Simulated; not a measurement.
Reaction: AsH3 (arsane, SMILES [AsH3]) + H+ → AsH4+ (SMILES [AsH4+])
Each species at its own B3LYP-D3(BJ)/def2-TZVP minimum.

Total energies in hartree. UHF or UKS for unpaired electrons; spin-orbit terms are left out. Cores are frozen in correlated methods (noble-gas shells, and filled d and f shells in the p block). No relativity.

```tsv
species	HF/cc-pVTZ	CCSD(T)/cc-pVTZ	HF/cc-pVQZ	CCSD(T)/cc-pVQZ	CCSDT(Q)/cc-pVQZ
1: AsH3 (SMILES [AsH3])	-2235.97331	-2236.16305	-2235.97699	-2236.17656	-2236.17756
2: AsH4+ (SMILES [AsH4+])	-2236.28002	-2236.46199	-2236.28419	-2236.47518	-2236.47598
```

### Question
Work out the proton affinity (enthalpy at 298 K, B3LYP-D3(BJ) rigid-rotor harmonic-oscillator terms), positive where energy is released in kcal/mol: take Hartree-Fock from cc-pVQZ, extrapolate the CCSD(T) correlation energy as X^-3 (X = 3, 4), and add CCSDT(Q) - CCSD(T) in cc-pVQZ. The further terms named in the bracket sum to -0.00821 hartree. 1 hartree = 627.51 kcal/mol.

### Answer

Species 1: correlation (64·(-0.19957) - 27·(-0.18974))/37 = -0.20674; step -0.00100; E1 = -2235.97699 + (-0.20674) + (-0.00100) = -2236.18473
H+ has no electrons: E = 0
Species 2: correlation (64·(-0.19099) - 27·(-0.18197))/37 = -0.19757; step -0.00080; E2 = -2236.28419 + (-0.19757) + (-0.00080) = -2236.48256
+1·E1 -1·E2 -0.00821 = 0.28962 hartree = 181.7 kcal/mol.
